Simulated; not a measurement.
Reading a saddle point

A first-order saddle point of C3H17NOSi3, closed shell, PBE0-D4/def2-TZVP, with one imaginary mode of 1202i cm⁻¹:

```xyz
25
angstrom
Si -0.4791 -0.2338 -0.0823
C -0.5083 -1.5774 1.6808
C 0.0813 -1.7602 -1.0652
C -2.0727 0.1546 -0.9998
N 0.8929 0.8231 -0.2140
Si 2.4614 0.2534 -0.6872
Si 0.7217 2.5061 0.2213
H -0.9094 -0.3038 1.7133
O -1.0939 0.8990 1.4202
H -1.1122 -2.3726 1.2473
H 0.5492 -1.8369 1.6383
H -0.7700 -1.5236 2.7479
H -0.7390 -2.4811 -1.1257
H 0.3063 -1.4455 -2.0902
H 0.9548 -2.2855 -0.6748
H -2.9123 -0.3836 -0.5458
H -2.0090 -0.1691 -2.0408
H -2.3095 1.2207 -0.9791
H 2.5523 -0.0824 -2.1340
H 2.8456 -0.9586 0.0876
H 3.4523 1.3195 -0.3882
H 0.9912 2.7934 1.6517
H -0.6068 3.0429 -0.1693
H 1.7334 3.2511 -0.5811
H -2.0202 1.1501 1.3692
```

Basis: def2-TZVPP and def2-QZVPP; cores frozen in the correlated methods. Extrapolation: Hartree–Fock as exp(−7.88 √X), correlation as X^−2.97.

**Question.** Which contacts change along the imaginary mode, and what lies on either side? (Judge from chemistry; the calculation decides.)

**Answer.** The calculation gives: The step is C₃H₁₅NSi₃ (C[Si](C)(C)N([SiH3])[SiH3]) + H₂O → C₂H₁₃NOSi₃ (C[Si](C)(O)N([SiH3])[SiH3]) + CH₄, with the molecules in contact on both sides. Shortening one way: Si1–O9, C2–H8; lengthening the same way: Si1–C2, H8–O9.
| pair | one side (Å) | saddle (Å) | other side (Å) |
| --- | --- | --- | --- |
| Si1–O9 | 3.81 | 1.98 | 1.65 |
| C2–H8 | 4.39 | 1.34 | 1.09 |
| Si1–C2 | 1.87 | 2.22 | 4.17 |
| H8–O9 | 0.96 | 1.25 | 2.63 |

**Question.** Which side is lower, and how far does the saddle lie above each? (To be estimated.)

**Answer.** The calculation gives: The side with Si1–O9, C2–H8 short is lower by 25.89 kcal/mol; the saddle lies 75.55 kcal/mol above it and 49.66 kcal/mol above the other (CCSD(T) at an estimated basis limit (MP2 extrapolated from triple and quadruple zeta, plus CCSD(T) − MP2 in triple zeta); electronic energies).

T1 diagnostic: at most 0.012.

For scale, one of the runs: CCSD(T)/def2-TZVPP, 519 basis functions, launched by `dft run in.yaml --threads 4 --pin off --events-out ev --progress --plain --max-ram 66560MiB --backend cuda --devices 0, --max-vram 37GiB`. Hardware: 4 CPU threads of an AMD EPYC 7R13 and a share of one NVIDIA H100, shared host. Wall time 57 s; peak host memory 2.7 GiB.
